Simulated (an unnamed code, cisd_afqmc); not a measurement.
System: CF$_{2}$, charge 0, singlet. CF2 (SMILES F[C]F).
B3LYP-D3(BJ)/def2-TZVP minimum from the unnamed code:
```
C
F 1 1.3036
F 1 1.3036 2 104.75
```
Charge 0, spin multiplicity 1.

Atomisation energy term by term, kcal/mol (programs: unnamed code, cisd_afqmc). Radicals and triplets start from unrestricted determinants; spin-orbit coupling is neglected. Cores are frozen in correlated methods. Rows without X2C or -DK are non-relativistic. AFQMC is phaseless with a CISD trial state; ± is one standard error, without the phaseless bias. Outlying blocks are dropped, and bars are widened where a walk drifts. Over all cases where full CI ran beside it in this data, AFQMC minus full CI had a median of +0.1 mEh and passed +0.4 mEh in a tenth of the cases. CBS(X,Y): correlation extrapolated as X^-3, Hartree-Fock from the larger set (Q,5: extrapolated as (X+1)exp(-9√X)). A bracket is a step between two methods taken in the basis named. '+ core + X2C': CCSD(T) terms for core correlation (cc-pwCVTZ) and scalar relativity (cc-pVTZ-DK). The restricted determinant of CF2 (F[C]F, singlet) is unstable towards broken spin symmetry in at least one set run.

```
term                                                basis  kcal/mol
-----------------------  --------------------------------  --------
Hartree-Fock                         CBS(cc-pVQZ,cc-pV5Z)    158.72
CCSD correlation                     CBS(cc-pVQZ,cc-pV5Z)     90.02
(T)                                  CBS(cc-pVQZ,cc-pV5Z)      9.40
CCSDT(Q) - CCSD(T)                                cc-pVTZ      0.32
CCSDTQ - CCSDT(Q)                                 cc-pVDZ     -0.09
core correlation                                cc-pwCVTZ      0.55
scalar relativity                         X2C, cc-pVTZ-DK     -0.31
minus zero-point energy  B3LYP-D3(BJ)/def2-TZVP, harmonic     -4.30
sum: D0                                                       254.3
```

The step beyond CCSD(T) by other levels: CCSDTQ in cc-pVDZ 0.69; AFQMC/CISD in cc-pVDZ 0.56 ± 0.27; CCSDT(Q) in cc-pVDZ 0.78 kcal/mol.
